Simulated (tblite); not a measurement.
Species: C7H9NOS.
Cartesian coordinates in Å at the GFN2-xTB level; atoms count from 1:
```xyz
19
C7H9NOS angstrom
C     -2.414    2.063   -1.021
C     -1.799    1.038   -0.981
C     -1.057   -0.203   -0.937
C     -1.547   -1.171    0.158
N     -0.365   -1.949    0.433
C      0.792   -1.370    0.051
O      1.904   -1.816    0.219
C      0.426   -0.041   -0.590
S      0.681    1.226    0.725
C      2.493    1.224    0.745
H     -2.944    2.968   -1.053
H     -1.126   -0.695   -1.915
H     -2.368   -1.806   -0.182
H     -1.870   -0.609    1.044
H     -0.383   -2.773    1.011
H      1.057    0.235   -1.435
H      2.796    1.807    1.608
H      2.847    0.201    0.836
H      2.866    1.682   -0.168
```

Level: GFN2-xTB in tblite, geometry and Hessian alike; calculated harmonic values, unscaled, isolated species. Errors from tens to a few hundred cm⁻¹ against measured bands are possible. One conformer, not necessarily the lowest.

Harmonic wavenumbers (cm⁻¹): 65.9, 82.8, 104.4, 156.6, 158.0, 172.9, 188.5, 239.6, 267.6, 401.8, 448.5, 485.8, 493.7, 566.3, 629.3, 664.6, 668.8, 679.9, 735.6, 756.2, 892.5, 917.7, 956.5, 962.2, 1012.5, 1056.7, 1069.1, 1093.3, 1133.5, 1151.5, 1204.6, 1217.1, 1244.4, 1251.3, 1300.4, 1320.7, 1369.1, 1444.4, 1447.1, 1477.1, 1784.1, 2294.2, 2901.2, 2911.8, 2973.0, 2984.0, 3017.3, 3032.3, 3062.4, 3400.9, 3475.2.

A = 1566, B = 1115, C = 728.6 MHz; mass 155.040 u (most abundant isotopes); point group C1, symmetry number 1.

Q: Zero-point energy?

A: Half the sum of the wavenumbers: 31662 cm⁻¹ = 378.76 kJ/mol.

Q: What is S at 298.15 K and 1 bar for an ideal gas of classical rigid rotors and harmonic oscillators?

A: Translation 171.76, rotation 125.16, vibration 131.53: S = 428.4 J/(mol K).

Q: And Cp and H(298.15 K) − H(0)?

A: Cp = 173.64 J/(mol K), of which vibrations give 140.38 (their classical limit is 51 R = 424.0); H(298.15 K) − H(0) = 31.16 kJ/mol without the zero-point energy, 21.25 from vibrations.

Q: Which modes carry the vibrational entropy at 298.15 K?

A: 65.9 cm⁻¹: 17.87; 82.8 cm⁻¹: 16.00; 104.4 cm⁻¹: 14.10; 156.6 cm⁻¹: 10.84; 158.0 cm⁻¹: 10.77; 172.9 cm⁻¹: 10.06 J/(mol K); the other 45 give 51.89 together.

Q: What must be added to the electronic energy to get the Gibbs energy at 298.15 K and 1 bar?

A: ZPE + [H(298.15 K) − H(0)] − T·S = 378.76 + 31.16 − 127.74 = 282.18 kJ/mol.

Hindered rotation and anharmonicity are outside this model. Other conformers, if any are populated, would add a mixing term that is left out. The structure is chiral; the term R ln 2 for an equal mix with its mirror image is left out.

The GFN2-xTB harmonic vibrations run behind this (19 atoms in its input) took 0.79 s (wall time) on one thread of Arm Neoverse V1. The host was shared with other jobs.
